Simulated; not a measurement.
The input (input.yaml):

```yaml
crystal:
  periodic: [false, false, false]
  atoms:
    - { symbol: Ga, position_ang: [-0.025338, 0.678965, -0.446121] }
    - { symbol: H, position_ang: [-0.431299, 0.007028, 2.215046] }
    - { symbol: Cl, position_ang: [1.687855, -0.650952, -0.764134] }
    - { symbol: "N", position_ang: [-1.577035, -0.074477, -1.044068] }
    - { symbol: H, position_ang: [-1.586271, -0.92896, -1.595771] }
    - { symbol: H, position_ang: [-2.465861, 0.417734, -1.076485] }
    - { symbol: Si, position_ang: [0.256626, 2.715979, 0.680832] }
    - { symbol: H, position_ang: [1.298796, 2.552301, 1.742113] }
    - { symbol: H, position_ang: [0.683654, 3.818465, -0.239274] }
    - { symbol: H, position_ang: [-1.032279, 3.120367, 1.331875] }
    - { symbol: H, position_ang: [-0.218048, 0.676152, 2.333387] }
basis:
  gaussian: { orbitals: def2-mTZVP }
hamiltonian:
  xc: pbe
  dispersion: d4
relax:
  f_tol: 0.03
  max_steps: 50
```

Run as:

```bash
$ dft run input.yaml --threads 4 --pin off --max-ram 5120MiB --backend cpu --events-out ev --progress --plain --runs-dir out
```

Hardware: 4 threads of Intel(R) Xeon(R) 6975P-C (Granite Rapids), on a shared host.

Problem. Roughly how long does this run take, and how much memory?

Solution. 13 s, with a peak of 0.2 GiB, for 17 ionic steps.
